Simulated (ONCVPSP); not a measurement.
## Pseudopotential generation for Ce (Z = 58): ONCV, PBE, scalar-relativistic.

Input for ONCVPSP 4.0.1:

```
# ATOM AND REFERENCE CONFIGURATION
# atsym  z   nc   nv     iexc    psfile
  Ce 58.00    9    6        4      upf
#
#   n    l    f
    1    0    2.00
    2    0    2.00
    2    1    6.00
    3    0    2.00
    3    1    6.00
    3    2   10.00
    4    0    2.00
    4    1    6.00
    4    2   10.00
    4    3    1.00
    5    0    2.00
    5    1    6.00
    5    2    1.00
    6    0    1.00
    6    1    1.00
#
# PSEUDOPOTENTIAL AND OPTIMIZATION
# lmax
    3
#
#   l,   rc,      ep,       ncon, nbas, qcut
    0    1.95    0.00    5   10    6.60
    1    3.25    0.00    4    9    4.00
    2    3.60    0.00    5   10    4.00
    3    1.30    0.00    3    8   13.60
#
# LOCAL POTENTIAL
# lloc, lpopt,  rc(5),   dvloc0
    4    5    0.85   -1.00
#
# VANDERBILT-KLEINMAN-BYLANDER PROJECTORs
# l, nproj, debl
    0    2    0.50
    1    2    2.70
    2    3    0.70
    3    2    1.50
#
# MODEL CORE CHARGE
# icmod, fcfact, rcfact
    1    0.70    0.00
#
# LOG DERIVATIVE ANALYSIS
# epsh1, epsh2, depsh
   -3.00    5.00    0.02
#
# OUTPUT GRID
# rlmax, drl
    6.00    0.01
#
# TEST CONFIGURATIONS
# ncnf
    4
# nvcnf
#   n    l    f
    6
    4    3    1.00
    5    0    2.00
    5    1    6.00
    5    2    1.00
    6    0    2.00
    6    1    0.00
#
    6
    4    3    1.00
    5    0    2.00
    5    1    6.00
    5    2    1.00
    6    0    1.00
    6    1    0.00
#
    6
    4    3    1.00
    5    0    2.00
    5    1    6.00
    5    2    1.00
    6    0    0.00
    6    1    0.00
#
    6
    4    3    1.00
    5    0    2.00
    5    1    6.00
    5    2    2.00
    6    0    0.00
    6    1    0.00
#
```

Command:

```bash
oncvpsp.x < Ce.dat > Ce.out
```

Resulting log (shortened: citation, most of the input echo, consistency checks and plot data are left out):

```
ONCVPSP  (Optimized Norm-Conservinng Vanderbilt PSeudopotential)
scalar-relativistic version 4.0.1

#   n    l    f        energy (Ha)
    1    0    2.00    -1.4799832E+03
    2    0    2.00    -2.3700103E+02
    2    1    6.00    -2.1225396E+02
    3    0    2.00    -5.1067370E+01
    3    1    6.00    -4.3198085E+01
    3    2   10.00    -3.2023716E+01
    4    0    2.00    -1.0366706E+01
    4    1    6.00    -7.7981824E+00
    4    2   10.00    -4.1020483E+00
    4    3    1.00    -2.3920687E-01
    5    0    2.00    -1.5334348E+00
    5    1    6.00    -8.9468207E-01
    5    2    1.00    -1.4537271E-01
    6    0    1.00    -1.6050964E-01
    6    1    1.00    -6.8544660E-02

Reference configufation results
  iterations    29
  all-electron total energy (Ha)   -8.86036639D+03

Begin loop to  construct optimized pseudo wave functions
and semi-local pseudopoentials for all angular momenta

Calculating optimized projector #   1

 for l=   0

    Fraction of norm inside rc  0.824758
    Optimizing pswf for qcut=   6.60 a_B^-1,  ecut=  21.77 Ha
    Residual kinetic energy error=  3.04D-06 Ha
 ERROR pspot:  first pseudo wave function has node,          program will stop
 ERROR pspot: try changing psp parameters for this l
```

The run stopped because the optimised pseudo-wave of the first projector has a node, so the radial equation cannot be inverted for a potential.

The run took about 0.27 s on one core of a shared server CPU.
